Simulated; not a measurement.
Reactions of C2H7BZn (`B[CH2][Zn][CH3]`).

Isolated molecules relaxed with PBE0-D4/def2-TZVP; ΔE leaves out vibrations. CCSD(T)/CBS is the MP2 limit (def2-TZVPP, def2-QZVPP) plus CCSD(T) − MP2 in def2-TZVPP, frozen cores. This one scheme is used for every species. DFT in def2-TZVPP. B3LYP here is the variant with VWN-RPA as its local correlation; programs differ in this. For Br outer-core shells are correlated without core-valence functions, which leaves a few kJ/mol of doubt a bond. Scalar relativity is left out up to krypton. Each species was taken in one conformer, which may not be the lowest.

```
                                             reaction  PBE0-D4 (kJ/mol)  CCSD/CBS(def2) (kJ/mol)  MP2/CBS(def2) (kJ/mol)  B3LYP-D4 (kJ/mol)
    `B[CH2][Zn][CH3]` + H₂S → `[CH3][Zn][CH2]S` + BH₃               123                      116                     117                117
`B[CH2][Zn][CH3]` + `CCl` → `[CH3][Zn][CH2]Cl` + `BC`                55                       51                      55                 51
     `B[CH2][Zn][CH3]` + HBr → `[CH3][Zn][Br]` + `BC`              -127                     -138                    -128               -130
`B[CH2][Zn][CH3]` + `C=O` → `[CH3][Zn][CH2]C=O` + BH₃                47                       47                      47                 42
```

Question: Give the CCSD(T)/CBS values in the same order. (Estimate.)

Answer: Computed: 118, 53, -130, 49 kJ/mol.

Largest T1 diagnostic: 0.015, for `C=O`.

Wall-clock times of runs on species here (2 to 11 atoms): CCSD(T)/def2-TZVPP single point (6 runs), 0.3 to 7 s each on 2 threads; PBE0-D4/def2-TZVP relaxation (11 runs), 0.6 to 33 s each on 2 to 4 threads, plus one NVIDIA H100 GPU for one of the runs. They ran on various AMD EPYC, Arm Neoverse and Intel Xeon processors (where recorded). Some hosts and some GPUs were shared, so the times are rough. The program was a development build.
